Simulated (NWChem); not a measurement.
```tsv
	SMILES	formula	geometry optimised at
A	[Mg]=[O]	MgO	PBE0/def2-SVP
B	[O]=[Ca]	CaO	PBE0/def2-SVP
C	[O]([Sn][F])C	CH3FOSn, singlet	PBE0/def2-SVP
D	[Be]=[O]	BeO	PBE0/def2-SVP
```

Q: Rank by vertical ionisation energy (ΔSCF), lowest first, as NWChem gives it at PBE0/def2-SVP; def2 core potentials past Kr. Flexible species stand in one conformer each, which need not be the lowest.

A: B (6.69 eV), A (7.57 eV), C (9.77 eV), D (10.09 eV)
